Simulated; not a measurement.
The numbers below are computed, except where a source is named.
Md XVIII, configuration [Hg] 5f4. Code: a radial shooting solver on a logarithmic mesh with Libxc functionals. Model: Dirac Kohn-Sham, BLYP, spin-unpolarised, spherical densities, finite nucleus; open shells fill j = l - 1/2 first; Fermi nuclear charge, rms radius 5.89 fm (estimated from 0.836 A^(1/3) + 0.57 fm).

Radial electron density D(r) = 4 pi r^2 rho(r):

```
   r/bohr * D(r) (the largest magnitude, 200, reaches the edge; | marks zero)
 0.001745 |                   *
  0.00229 |                        *
  0.00303 |                               *
 0.004009 |                                      *
 0.005305 |                                           *
 0.007019 |                                             *
 0.009213 |                                            *
  0.01219 |                                        *
  0.01613 |                                      *
  0.02134 |                                          *
  0.02824 |                                                  *
  0.03706 |                                                      *
  0.04904 |                                                 *
  0.06489 |                                            *
  0.08585 |                                                  *
   0.1127 |                                                     *
   0.1491 |                                       *
   0.1973 |                                   *
    0.261 |                                        *
   0.3454 |                          *
   0.4533 |               *
   0.5998 |             *
   0.7936 |        *
     1.05 |  *
    1.389 |*
    1.824 *
    2.413 *
```

D(r) has 4 maxima, at r = 0.00731, 0.0365, 0.103, 0.251 bohr, and minima at 0.0157, 0.0644, 0.181 bohr, inside which lie 2.13, 10.78, 30.23 electrons.

Cost: the calculation behind this took 0.17 s of wall time on one thread (processor not recorded).
